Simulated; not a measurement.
`CC([SiH3])Br` + H–F → `FC([SiH3])Br` + CH₄  (substitution at a C–C bond)

Program: an electronic-structure code. Geometries: PBE0-D4/def2-TZVP. ΔE: electronic, gas phase. CCSD(T)/CBS is the MP2 limit (def2-TZVPP, def2-QZVPP) plus CCSD(T) − MP2 in def2-TZVPP, frozen cores. This one scheme is used for every species. Functionals use def2-TZVPP. For Br outer-core shells are correlated without core-valence functions, which leaves a few kJ/mol of doubt a bond. Scalar relativity is left out up to krypton.

`CC([SiH3])Br`:

Cartesian coordinates in Å:
```
C -0.540 -1.309 0.208
C -0.571 0.119 -0.292
Si 1.056 1.055 -0.102
Br -1.920 1.155 0.693
H -0.244 -1.357 1.257
H 0.186 -1.883 -0.377
H -1.515 -1.790 0.106
H -0.913 0.161 -1.327
H 2.113 0.331 -0.865
H 1.428 1.088 1.334
H 0.921 2.431 -0.636
```

H–F:

```xyz
2

F     0.221    0.399   -0.061
H    -0.221   -0.399    0.061
```

`FC([SiH3])Br`:

```xyz
8

F     1.648    0.642    0.779
C     0.365    0.792    0.336
Si   -0.269   -0.791   -0.512
Br   -0.800    1.183    1.853
H     0.319    1.688   -0.284
H     0.636   -1.109   -1.647
H    -1.638   -0.518   -1.009
H    -0.262   -1.887    0.484
```

CH₄:

```xyz
5

C     0.000    0.000    0.000
H     0.377   -0.943    0.395
H    -0.832   -0.196   -0.675
H     0.795    0.511   -0.542
H    -0.340    0.628    0.823
```

Problem. Is it downhill or uphill in electronic energy at CCSD(T)/CBS, and by how much? (Estimate.)

Solution. The calculation gave: Uphill: ΔE = +15.3 kcal/mol.

Problem. What do these levels give: PBE-D4, r2SCAN, HF/def2-TZVPP, HF/def2-QZVPP, SCS-MP2/def2-QZVPP, MP2/CBS(def2)? (Best estimate.)

Solution. Computed: PBE-D4 10.5, r2SCAN 9.8, HF/def2-TZVPP 10.0, HF/def2-QZVPP 10.1, SCS-MP2/def2-QZVPP 15.5, MP2/CBS(def2) 18.1 kcal/mol.

Largest T1 diagnostic among the species: 0.010.

In def2-TZVPP, CCSD(T) changes the Hartree–Fock value by +4.4 kcal/mol (the triples alone add +0.2 kcal/mol) and MP2 changes it by +7.1 kcal/mol. From PBE to PBE0 (25 % exact exchange), in def2-TZVPP and without D4, ΔE moves by +2.4 kcal/mol. The D4 term adds +2.1 kcal/mol with B3LYP and +1.2 kcal/mol with PBE0; it sums over pairs of atoms, weighted by their polarisabilities, and B3LYP, whose exchange is more repulsive, gets the larger term.

B3LYP here is the variant with VWN-RPA as its local correlation; programs differ in this.

Wall times of runs on species here (2 to 11 atoms): PBE-D4/def2-TZVPP single point (4 runs), 0.2 to 2 s each on 2 to 4 threads; PBE0-D4/def2-TZVPP single point (4 runs), 0.15 to 2.7 s each on 2 to 4 threads; PBE0-D4/def2-TZVP vibrational analysis (3 runs), 1.2 s to 2.1 min each on 2 to 4 threads; PBE0-D4/def2-TZVP relaxation (4 runs), 0.76 to 22 s each on 2 to 4 threads; MP2/def2-QZVPP single point (2 runs), 16 to 22 s each on 4 threads; CCSD(T)/def2-TZVPP single point (4 runs), 0.25 s to 1.9 min each on 2 to 4 threads. They ran on Arm Neoverse V1 or Intel Xeon Platinum 8488C (where recorded). Some hosts were shared, so the times are rough. The program was a development build.
